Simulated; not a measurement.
Consider the ligand exchange at the Si–C bond: `C[SiH](O)O[SiH3]` + HBr → `O[SiH](Br)O[SiH3]` + CH₄.

Program: an electronic-structure code. Geometries: PBE0-D4/def2-TZVP. ΔE: electronic, gas phase. CBS: MP2 limit from def2 TZ/QZ plus the TZ coupled-cluster correction, frozen cores. This one scheme is used for every species. DFT in def2-TZVPP. B3LYP here is the variant with VWN-RPA as its local correlation; programs differ in this. For Br outer-core shells are correlated without core-valence functions, which leaves a few kJ/mol of doubt a bond. Scalar relativity is left out up to krypton. Each species was taken in one conformer, which may not be the lowest.

Q: Is it downhill or uphill in electronic energy at CCSD(T)/CBS, and by how much? (An estimate is asked.)

A: the program gave: Downhill: ΔE = -106.9 kJ/mol.

Q: What do these levels give: PBE-D4, r2SCAN-D4, PBE0-D4, B3LYP-D4, ωB97X-V, ωB97M-V, B3LYP, HF/def2-QZVPP, SCS-MP2/def2-QZVPP, HF/CBS(def2), MP2/CBS(def2), CCSD/CBS(def2)? (Best estimate.)

A: the program gave: PBE-D4 -103.8, r2SCAN-D4 -107.6, PBE0-D4 -105.4, B3LYP-D4 -105.7, ωB97X-V -104.0, ωB97M-V -104.8, B3LYP -103.9, HF/def2-QZVPP -110.4, SCS-MP2/def2-QZVPP -108.7, HF/CBS(def2) -110.3, MP2/CBS(def2) -113.7, CCSD/CBS(def2) -106.7 kJ/mol.

Largest T1 diagnostic among the species: 0.011.

Wall-clock times of runs on species here: PBE0-D4/def2-TZVP relaxation (4 runs), 0.85 s to 4.5 min each. They ran on 2 to 4 threads of AMD EPYC 7B13 or AMD EPYC 7R13 (where recorded), plus one NVIDIA H100 GPU for one of the runs. Some shared hosts and GPUs; development build.
